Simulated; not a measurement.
This geometry of CH4NNaSi (8 atoms, charge 0, multiplicity 1) is a first-order saddle point.

Level of theory: RKS PBE/def2-SVP.

```xyz
8
Properties=species:S:1:pos:R:3
N -0.456 1.937 0.219
C -0.470 0.836 -0.441
Si 0.312 -0.867 0.113
Na 0.113 -3.084 -1.553
H 0.046 1.802 1.121
H -0.994 0.882 -1.430
H 1.739 -0.455 0.468
H -0.290 -1.052 1.504
```

Which two structures does it join? (They come from a converged band through this point; their orientation in space is the band's.)

No bond is made or broken. The dihedral N1–C2–Si3–H7 goes from -133 to 23°. The two ends are copies of one structure, up to a mirror image or an exchange of like atoms.

First end point:

```xyz
8
Properties=species:S:1:pos:R:3
N -0.887 1.761 0.091
C -0.056 0.919 -0.422
Si 0.458 -0.824 0.199
Na -0.790 -2.829 -1.267
H -1.245 1.385 0.994
H 0.392 1.229 -1.402
H 1.978 -0.849 0.115
H 0.151 -0.793 1.691
```

Last end point:

```xyz
8
Properties=species:S:1:pos:R:3
N -0.210 1.917 -0.424
C -0.640 0.786 0.022
Si 0.313 -0.857 0.309
Na -0.201 -2.693 -1.715
H 0.819 1.858 -0.573
H -1.743 0.739 0.218
H 1.765 -0.422 0.468
H -0.105 -1.328 1.695
```

How far does it lie above each of them?

12.8 kJ/mol above the first and 12.8 kJ/mol above the second. This is the barrier of this one path; another mechanism may lie lower.

The run took 2.9 min on 1 thread of Intel(R) Xeon(R) Platinum 8488C (Sapphire Rapids), with other jobs on the host, peak memory 0.26 GiB.
